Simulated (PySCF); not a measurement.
Lowest triplet excitation (TDA) (eV) of eight silicon and germanium compounds: TDA-PBE beside TDA-LC-ωPBE, computed with PySCF for isolated molecules in the bases named; differences from unrounded values. The eight are the first of their class met in an unordered collection, after screening for sound electronic states; none was chosen by its value. Each molecule has one DFT geometry for both levels.

| molecule | basis | TDA-LC-ωPBE | TDA-PBE | difference |
|---|---|---|---|---|
| C2H5FO2Si, SMILES C[Si@H](F)C(=O)O | def2-SVPD | 4.39 | 4.17 | -0.22 |
| C3H9ClSi2, SMILES C(/C)=C(/[SiH2]Cl)[SiH3] | def2-SVPD | 3.79 | 3.89 | 0.10 |
| 1,3-disilinane (C₄H₁₂Si₂), SMILES C1C[SiH2]C[SiH2]C1 | def2-SVPD | 7.69 | 6.19 | -1.50 |
| C3H6FNSi, SMILES F[C@@H]1CN=C[SiH2]1 | def2-SVPD | 3.50 | 3.25 | -0.25 |
| CH11NOSi3, SMILES C[Si@@H]([SiH3])O[SiH2]N | def2-SVPD | 6.05 | 5.44 | -0.61 |
| C2H10O2Si2, SMILES O[Si@@H](C[SiH3])OC | def2-SVPD | 7.95 | 6.03 | -1.92 |
| Si(Me)2(Cl)2 (C2H6Cl2Si), SMILES C[Si](C)(Cl)Cl | def2-SVPD | 7.90 | 6.68 | -1.22 |
| Si(Cl)3(SMe) (CH3Cl3SSi), SMILES CS[Si](Cl)(Cl)Cl | def2-SVPD | 5.30 | 4.46 | -0.84 |

TDA-PBE lies below TDA-LC-ωPBE in 7 and above it in 1 of the eight; the mean signed difference is -0.81 and the largest -1.92 eV.
